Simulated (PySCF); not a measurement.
Isomers of C6H13OP, mass 132.070 u with the commonest isotopes. Level of theory: PBE0/pcSseg-1 in PySCF (dipole) on a GFN2-xTB geometry, gas phase. One conformer each, none proved a minimum here; rigid rotors.

Problem. Order these by rotational constant A, largest first.
A. `[CH2:1]=[CH:2][CH2:3][P@@:4]([CH3:5])(=[O:6])[CH2:7][CH3:8]` with C1–C2–C3–P4 114°, C2–C3–P4–C5 -65°, C3–P4–C7–C8 -72°
B. `CC(C)(C)[C@@H]1C[P@@H]1=O`
C. `[CH3:1][CH2:2][P@@:3]1(=[O:4])[CH2:5][CH2:6][C@@H:7]1[CH3:8]` with C1–C2–P3–O4 56°, C2–P3–C5–C6 125°, P3–C5–C6–C7 -19°, C5–C6–C7–C8 137°, C2–P3–C7–C6 -125°
D. `[CH3:1][CH2:2][CH2:3][P@@:4]1(=[O:5])[CH2:6][C@H:7]1[CH3:8]` with C1–C2–C3–P4 62°, C2–C3–P4–O5 50°
E. `[CH3:1][CH2:2][CH2:3][PH:4][CH2:5][C:6]([CH3:7])=[O:8]` with C1–C2–C3–P4 178°, C2–C3–P4–C5 174°, C3–P4–C5–C6 -53°, P4–C5–C6–C7 120°

Solution. B (2800 MHz), A (2712 MHz), E (2439 MHz), C (2370 MHz), D (2222 MHz).

Problem. Order these by radius of gyration √(Σ m r²/M), largest first.
A. `CC(C)(C)[C@@H]1C[P@@H]1=O`
B. `[CH3:1][CH2:2][CH2:3][PH:4][CH2:5][C:6]([CH3:7])=[O:8]` with C1–C2–C3–P4 178°, C2–C3–P4–C5 174°, C3–P4–C5–C6 -53°, P4–C5–C6–C7 120°
C. `[CH2:1]=[CH:2][CH2:3][P@@:4]([CH3:5])(=[O:6])[CH2:7][CH3:8]` with C1–C2–C3–P4 114°, C2–C3–P4–C5 -65°, C3–P4–C7–C8 -72°
D. `[CH3:1][C@@H:2]1[CH2:3][P@:4]([CH3:5])(=[O:6])[C@@H:7]1[CH3:8]` with C1–C2–C3–P4 -143°, C2–C3–P4–C5 -91°, C3–P4–C7–C8 102°, C1–C2–C7–P4 141°

Solution. B (2.338 Å), C (2.094 Å), A (1.980 Å), D (1.939 Å).

Problem. Order these by rotational constant C, largest first.
A. `[CH3:1][CH2:2][P@@:3]1(=[O:4])[CH2:5][CH2:6][C@@H:7]1[CH3:8]` with C1–C2–P3–O4 56°, C2–P3–C5–C6 125°, P3–C5–C6–C7 -19°, C5–C6–C7–C8 137°, C2–P3–C7–C6 -125°
B. `CC(C)(C)[C@@H]1C[P@@H]1=O`
C. `[CH3:1][C@@H:2]1[CH2:3][P@:4]([CH3:5])(=[O:6])[C@@H:7]1[CH3:8]` with C1–C2–C3–P4 -143°, C2–C3–P4–C5 -91°, C3–P4–C7–C8 102°, C1–C2–C7–P4 141°
D. `[CH3:1][CH2:2][CH2:3][P@@:4]1(=[O:5])[CH2:6][C@H:7]1[CH3:8]` with C1–C2–C3–P4 62°, C2–C3–P4–O5 50°
E. `[CH2:1]=[CH:2][CH2:3][P@@:4]([CH3:5])(=[O:6])[CH2:7][CH3:8]` with C1–C2–C3–P4 114°, C2–C3–P4–C5 -65°, C3–P4–C7–C8 -72°
F. `[CH3:1][CH2:2][CH2:3][PH:4][CH2:5][C:6]([CH3:7])=[O:8]` with C1–C2–C3–P4 178°, C2–C3–P4–C5 174°, C3–P4–C5–C6 -53°, P4–C5–C6–C7 120°

Solution. A (1202 MHz), C (1163 MHz), B (1126 MHz), D (1100 MHz), E (996.2 MHz), F (758.2 MHz).

```
                      SMILES  point group  Ia (u·Å²)  Ib (u·Å²)  Ic (u·Å²)      κ  μa (D)  μb (D)  μc (D)
          C=CC[P@@](C)(=O)CC           C1     186.35     464.98     507.33  -0.89    0.16    0.48    3.76
C[C@@H]1C[P@](C)(=O)[C@@H]1C           C1     189.48     369.15     434.66  -0.73    2.31    2.65    2.04
   CC(C)(C)[C@@H]1C[P@@H]1=O           C1     180.47     406.53     448.73  -0.86    1.77    2.72    1.71
       CCC[P@@]1(=O)C[C@H]1C           C1     227.44     354.86     459.24  -0.42    0.28    3.30    2.23
      CC[P@@]1(=O)CC[C@@H]1C           C1     213.24     363.39     420.31  -0.68    0.35    0.42    3.74
        C=C[P@@](C)(=O)C(C)C           C1     224.20     352.70     441.44  -0.48    0.21    0.19    3.62
                 CCCPCC(C)=O           C1     207.22     569.56     666.58  -0.85    0.36    1.08    2.42
```

Time and hardware: 7 timed runs behind this (PBE0/pcSseg-1 NMR shielding; inputs of 21 atoms) took 39 s to 2.4 min of wall time each (median 60 s), on one thread of various AMD EPYC and Arm Neoverse processors (where recorded). Some hosts were shared, so the times are rough.
